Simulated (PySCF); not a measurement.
# Dipole response of Po²⁺ (polonium, charge +2)

[Xe] 4f14 5d10 6s2 6p2, high-spin 3P determinant. Computed with PySCF 2.14 in aug-cc-pwCVTZ-DK3, with the spin-free X2C one-electron Hamiltonian (Gaussian nucleus). Coupled (time-dependent) response in atomic units; α is the mean over directions.

```tsv
method	mean α (bohr³)	α xx, yy, zz	C₆ (like pair)	S(−4)
PBE	16.46	15.06, 17.15, 17.15	130.0	57.49
```

S(−4) is the Cauchy moment in α(ω) = α(0) + S(−4) ω² + …

Spin-orbit coupling is absent.

α(iu) at PBE:

```
u (hartree)  α(iu) (bohr³)
          0          16.46
     0.0500          16.31
      0.100          15.91
      0.200          14.50
      0.300          12.74
      0.500          9.482
      0.750          6.731
       1.00          5.066
       1.50          3.280
       2.00          2.356
       3.00          1.411
       5.00         0.6694
```

A single London oscillator, α(iu) = α/(1 + u²/ω²), gives C₆ = (3/4) ω α². Matching the computed C₆ needs ω = 4 × 130.0 / (3 × 16.46²) = 0.640 hartree.

For an ion, C₆ is the dispersion term alone; charge-induced terms of lower order in 1/R come first.

The components differ because the open shell of this determinant is not spherical; for a pure term their mean is the scalar polarisability.

Spin-orbit coupling is strong in this species (close to jj coupling), so the high-spin LS determinant is a model state, not a physical level.
